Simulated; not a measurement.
The numbers below are computed, except where a source is named.
The thorium ion Th+, configuration [Rn] 6d1 7s2 (the NIST ground configuration). Level of theory: non-relativistic Kohn-Sham, PBE, spin-polarised, spherical densities, point nucleus; open shells are filled with parallel spins first (spin-orbit coupling, left out, can overturn this in heavy ions); relativity is left out, which matters for an element this heavy (a radial shooting solver on a logarithmic mesh with Libxc functionals).

Normalised radial functions P(r) = r R(r), r in bohr:

r           6s up
0.001061   0.0300
0.001462   0.0398
0.002013   0.0521
0.002772   0.0667
0.003787   0.0824
0.005215   0.0979
0.007181   0.1086
0.00989    0.1072
0.01362    0.0841
0.01876    0.0304
0.02583   -0.0531
0.03557   -0.1415
0.04898   -0.1763
0.06746   -0.0901
0.09216    0.1035
0.1269     0.2488
0.1748     0.1115
0.2407    -0.2399
0.3315    -0.3130
0.4565     0.1385
0.6286     0.5144
0.8657     0.1370
1.192     -0.6321
1.642     -0.9268
2.261     -0.6104
3.089     -0.2183
4.253     -0.0389
5.858     -0.0029
8.067     -0.0001
11.11     0.0000

6s up: eigenvalue -44.011 eV, 5 radial nodes at r = 0.0213, 0.0789, 0.194, 0.422, 0.917 bohr, <r> = 1.72 bohr, 90 % of the charge inside 2.43 bohr.

Time and hardware: the calculation behind this took 0.25 s on one thread (processor not recorded).
